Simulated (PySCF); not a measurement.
Mean polarisability (bohr³) of eight halogen compounds: PBE beside PBE0, computed with PySCF for isolated molecules in the bases named; differences from unrounded values. The eight are the first of their class met in an unordered collection, after screening for sound electronic states; none was chosen by its value. Each molecule has one DFT geometry for both levels.

```csv
molecule,basis,PBE0
"C4H5Br, SMILES BrC1=CCC1",def2-TZVP,66.5
"C4H4ClF, SMILES FC=C=C(Cl)C",def2-TZVP,65.1
"C₄H₆F₂, SMILES F[C@H]1C[C@@H](F)C1",def2-TZVP,46.1
"C4H6F2, SMILES [C@@H]1(CC[C@@H]1F)F",def2-TZVP,46.1
"C3H4BrCl, SMILES C/C(Cl)=C\Br",def2-TZVP,70.0
"C₅H₇F, SMILES C[C@@H]1C=C[C@@H]1F",def2-TZVP,57.1
"C4H3ClF2, SMILES CC(Cl)=C=C(F)F",def2-TZVP,65.3
"(1E)-1-chloro-1-fluorobuta-1,3-diene (C4H4ClF), SMILES C=C/C=C(\F)Cl",def2-TZVP,68.3
```

### Question
Estimate the PBE values and say how PBE differs from PBE0 over the set. (Estimate from the structure and the level; the computed values follow.)

### Answer

```csv
molecule,PBE,difference
"C4H5Br, SMILES BrC1=CCC1",68.4,1.9
"C4H4ClF, SMILES FC=C=C(Cl)C",67.1,2.0
"C₄H₆F₂, SMILES F[C@H]1C[C@@H](F)C1",47.8,1.8
"C4H6F2, SMILES [C@@H]1(CC[C@@H]1F)F",47.8,1.7
"C3H4BrCl, SMILES C/C(Cl)=C\Br",72.0,2.0
"C₅H₇F, SMILES C[C@@H]1C=C[C@@H]1F",58.9,1.8
"C4H3ClF2, SMILES CC(Cl)=C=C(F)F",67.6,2.3
"(1E)-1-chloro-1-fluorobuta-1,3-diene (C4H4ClF), SMILES C=C/C=C(\F)Cl",70.3,1.9
```
PBE lies below PBE0 in 0 and above it in 8 of the eight; the mean signed difference is 1.9 and the largest 2.3 bohr³.
